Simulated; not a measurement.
One change: `CN[SiH2]OC` becomes `CO[SiH2][BH][AlH2]`.

PBE0-D4/def2-TZVP geometries, multiplicity 1. Each molecule was computed in one conformer, which needn't be the lowest.

```tsv
property	`CN[SiH2]OC`
HOMO energy (PBE/def2-TZVPP) / eV	-5.56
HOMO–LUMO gap (PBE/def2-TZVPP) / eV	5.54
HOMO–LUMO gap (ωB97M-V/def2-TZVPP) / eV	11.58
LUMO energy (B3LYP/def2-TZVPP) / eV	0.51
LUMO energy (PBE/def2-TZVPP) / eV	-0.02
LUMO energy (PBE0/def2-TZVPP) / eV	0.80
```

(1) Give the same properties after the change, and the shifts. (An estimate is asked.)

## Answers

(1) The program gave:
```csv
property,`CO[SiH2][BH][AlH2]`,shift
HOMO energy (PBE/def2-TZVPP) / eV,-5.97,-0.41
HOMO–LUMO gap (PBE/def2-TZVPP) / eV,2.28,-3.26
HOMO–LUMO gap (ωB97M-V/def2-TZVPP) / eV,8.49,-3.09
LUMO energy (B3LYP/def2-TZVPP) / eV,-2.89,-3.40
LUMO energy (PBE/def2-TZVPP) / eV,-3.69,-3.67
LUMO energy (PBE0/def2-TZVPP) / eV,-2.75,-3.55
```

With PBE0 the HOMO falls by 0.22 eV and the LUMO falls by 3.55 eV, so the gap narrows by about 3.33 eV. PBE moves the HOMO by -0.41 eV and ωB97M-V by 0.04 eV.

B3LYP here is the variant with VWN-RPA as its local correlation; programs differ in this.

Positive LUMOs are unbound, so they and the gaps depend on the basis.

Wall-clock times of runs on species here: PBE0-D4/def2-TZVP relaxation (2 runs), 36 to 68 s each. They ran on 2 to 4 threads of AMD EPYC 7R13 or Arm Neoverse V1, plus one NVIDIA H100 GPU for one of the runs. Shared hosts and GPUs; development build.
